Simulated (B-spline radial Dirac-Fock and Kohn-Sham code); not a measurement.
## Form factor and incoherent scattering function of At⁺

System: the At⁺ ion, configuration 1s2 2s2 2p6 3s2 3p6 3d10 4s2 4p6 4d10 4f14 5s2 5p6 5d10 6s2 6p4.

Calculated with a radial atomic solver, using Dirac-Fock densities. f₀ is the Fourier transform of the spherical electron density, S the Waller-Hartree incoherent function, and s = sin θ/λ.

```
s (Å⁻¹)      f₀       S
      0  84.000   0.000
   0.05  82.854   1.234
    0.1  79.829   4.066
   0.15  75.821   7.233
    0.2  71.598  10.251
   0.25  67.548  13.010
    0.3  63.772  15.488
   0.35  60.260  17.756
    0.4  56.980  19.908
   0.45  53.917  21.996
    0.5  51.066  24.030
    0.6  45.987  27.910
    0.7  41.671  31.497
    0.8  37.978  34.730
    0.9  34.752  37.569
      1  31.874  40.043
    1.1  29.272  42.232
    1.2  26.915  44.220
    1.4  22.908  47.807
    1.6  19.825  51.038
    1.8  17.560  53.990
      2  15.920  56.693
    2.5  13.226  62.311
      3  11.090  66.339
    3.5   9.119  69.226
      4   7.499  71.424
      5   5.544  74.636
      6   4.635  76.864
```

f₀ starts at the number of electrons, 84, and has fallen to half at s ≈ 0.69 Å⁻¹. The sum of ⟨r²⟩ over the electrons is 64.37 bohr².
